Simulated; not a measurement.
Consider the redistribution: `COB(N)O[SiH3]` + `[NH2][Zn][OH]` → `COB(N)O` + `[NH2][Zn][O][SiH3]`.

Program: an electronic-structure code. Geometries: PBE0-D4/def2-TZVP. ΔE: electronic, gas phase. CCSD(T)/CBS adds triple-zeta CCSD(T) − MP2 to the extrapolated MP2 energy (def2 sets, frozen cores). Functionals use def2-TZVPP. Scalar relativity is left out up to krypton. Each species was taken in one conformer, which may not be the lowest.

```tsv
species	PBE energy (Eh)
`COB(N)O[SiH3]`	-562.27362
`[NH2][Zn][OH]`	-1910.85278
`COB(N)O`	-271.69868
`[NH2][Zn][O][SiH3]`	-2201.43462
```

Work out ΔE.

ΔE = (-271.69868) + (-2201.43462) − (-562.27362) − (-1910.85278) = -0.00690 Eh = -4.3 kcal/mol. CCSD(T)/CBS gives -4.8 kcal/mol.

Largest T1 diagnostic among the species: 0.017.

In def2-TZVPP, CCSD(T) changes the Hartree–Fock value by +1.6 kcal/mol (the triples alone add +0.2 kcal/mol) and MP2 by +1.7 kcal/mol. The D4 term adds +0.8 kcal/mol with B3LYP and +0.5 kcal/mol with PBE0; it sums over pairs of atoms, weighted by their polarisabilities, and B3LYP, whose exchange is more repulsive, gets the larger term.

B3LYP here is the variant with VWN-RPA as its local correlation; programs differ in this.

Wall-clock times of runs on species here: PBE0-D4/def2-TZVP vibrational analysis (3 runs), 65 s to 1.9 min each. They ran on 4 threads of Arm Neoverse V1 (where recorded). Some shared hosts; development build.
